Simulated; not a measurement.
C₂H₉FOSi₂, SMILES [SiH2]([SiH2]F)CCO.

Geometry optimised at B3LYP-D3(BJ)/def2-SVP. This is a generated structure with no PubChem entry under its InChIKey; it may be hypothetical. Other conformers were not sampled.

Two levels are set side by side: PBE/def2-SVPD and PBE0/def2-SVPD. Energy differences of separate SCF runs at the same geometry; the states with an electron removed or added have multiplicity 2 and 2. Differences are taken from unrounded values.

```json
[
 {"quantity": "vertical ionisation energy (eV)", "PBE0": "9.68"},
 {"quantity": "vertical singlet–triplet gap (eV)", "PBE0": "5.87"}
]
```

Task: What does PBE give, and how far is it from PBE0? (Estimate from the structure and the level; the computed values follow.)

Result: 
```json
[
 {"quantity": "vertical ionisation energy (eV)", "PBE": "9.24", "PBE minus PBE0": "-0.45"},
 {"quantity": "vertical singlet–triplet gap (eV)", "PBE": "5.44", "PBE minus PBE0": "-0.43"}
]
```
